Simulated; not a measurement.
Mulliken charges of CH$_{4}$ClO$_{2}$Si (`[CH2][Si](O)(O)Cl`) radical from PBE/def2-TZVPP (PBE0-D4/def2-TZVP geometry).

```csv
atom,x (Å),y (Å),z (Å),charge (e)
C1,-0.389,0.790,-1.260,-0.295
Si2,0.195,-0.170,0.175,0.602
O3,0.183,-1.751,-0.202,-0.339
O4,-0.718,0.036,1.514,-0.336
Cl5,2.115,0.448,0.624,-0.251
H6,-1.432,1.066,-1.377,0.113
H7,0.274,1.117,-2.053,0.113
H8,0.390,-2.377,0.494,0.198
H9,-0.530,0.795,2.068,0.194
```

**Question.** By hand: the dipole of these point charges (1 e Å = 4.8032 D).

**Answer.** Σ q r = (-0.276, 0.064, -0.008) e Å, of length 0.283 e Å = 1.36 D.

**Question.** How does the dipole of the full density compare? (Best estimate.)

**Answer.** Computed: (-0.135, 0.119, 0.129) e Å, 1.06 D; the point charges give 1.28 times that, at 46° from its direction.

Point charges leave out the atoms' own dipoles, such as those of lone pairs, and Mulliken's split depends on the basis, so the two needn't agree.

Wall-clock times of runs on this molecule (9 atoms): PBE0-D4/def2-TZVPP single point, 7 s on 2 threads; PBE0-D4/def2-TZVP relaxation, 20 s on one NVIDIA H100 GPU, with 2 threads. The processor was AMD EPYC 7R13. The hosts and some GPUs were shared, so the times are rough. The program was a development build.
